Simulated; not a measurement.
Consider the ligand exchange at the Sn–Cl bond: `[SiH3][CH2][SnH2][Cl]` + NH₃ → `[NH2][SnH2][CH2][SiH3]` + HCl.

Calculated with an electronic-structure code (gas phase, PBE0-D4/def2-TZVP geometries, no zero-point term in ΔE). CCSD(T)/CBS adds triple-zeta CCSD(T) − MP2 to the extrapolated MP2 energy (def2 sets, frozen cores). This one scheme is used for every species. DFT in def2-TZVPP. def2 core potentials past Kr. For Sn outer-core shells are correlated without core-valence functions, which leaves a few kJ/mol of doubt a bond. Each species was taken in one conformer, which may not be the lowest.

`[SiH3][CH2][SnH2][Cl]`:

Z-matrix (Å, degrees):
```
Si
C 1 1.871
H 1 1.484 2 110.5
H 1 1.488 2 110.6 3 120.8
H 1 1.488 2 109.5 3 -119.8
Sn 2 2.134 1 114.5 3 62.3
H 2 1.094 1 110.0 3 -177.3
H 2 1.093 1 110.6 3 -58.4
Cl 6 2.339 2 105.8 1 -61.2
H 6 1.704 2 113.0 1 54.3
H 6 1.705 2 113.0 1 -176.3
```

NH₃:

```xyz
4

N    -0.113    0.049    0.253
H     0.831    0.409    0.186
H    -0.069   -0.941    0.048
H    -0.649    0.483   -0.487
```

`[NH2][SnH2][CH2][SiH3]`:

Z-matrix (Å, degrees):
```
Sn
C 1 2.160
N 1 2.032 2 112.7
H 1 1.707 2 110.1 3 117.7
H 1 1.707 2 110.0 3 -117.6
Si 2 1.863 1 112.6 3 2.1
H 2 1.093 1 107.9 3 124.0
H 2 1.093 1 108.1 3 -119.8
H 3 1.012 1 113.8 2 -61.5
H 3 1.012 1 113.8 2 61.9
H 6 1.490 2 112.0 1 179.2
H 6 1.489 2 110.5 1 -60.5
H 6 1.489 2 110.5 1 58.9
```

HCl:

Z-matrix (Å, degrees):
```
Cl
H 1 1.279
```

```
                 species  PBE0-D4 energy (Eh)
 `[SiH3][CH2][SnH2][Cl]`          -1006.06518
                     NH₃            -56.51608
`[NH2][SnH2][CH2][SiH3]`           -601.87454
                     HCl           -460.66564
```

(1) Work out ΔE.

Largest T1 diagnostic among the species: 0.012.

Results:

(1) ΔE = (-601.87454) + (-460.66564) − (-1006.06518) − (-56.51608) = 0.04108 Eh = +107.9 kJ/mol. CCSD(T)/CBS gives +104.8 kJ/mol.

From PBE to PBE0 (25 % exact exchange), in def2-TZVPP and without D4, ΔE moves by +4.1 kJ/mol. In def2-TZVPP, CCSD(T) changes the Hartree–Fock value by −22.3 kJ/mol (the triples alone add −2.4 kJ/mol) and MP2 changes it by −19.7 kJ/mol.

Wall times of runs on species here (2 to 13 atoms): PBE0-D4/def2-TZVPP single point (4 runs), 0.2 to 4.2 s each on 2 to 4 threads; PBE0-D4/def2-TZVP vibrational analysis (2 runs), 1.5 to 7.5 s each on 2 threads; PBE0-D4/def2-TZVP relaxation (4 runs), 0.65 s to 3.1 min each on 2 to 4 threads; CCSD(T)/def2-TZVPP single point (4 runs), 0.25 s to 6 min each on 2 to 4 threads. They ran on various AMD EPYC and Arm Neoverse processors (where recorded). Some hosts were shared, and the program was a development build.
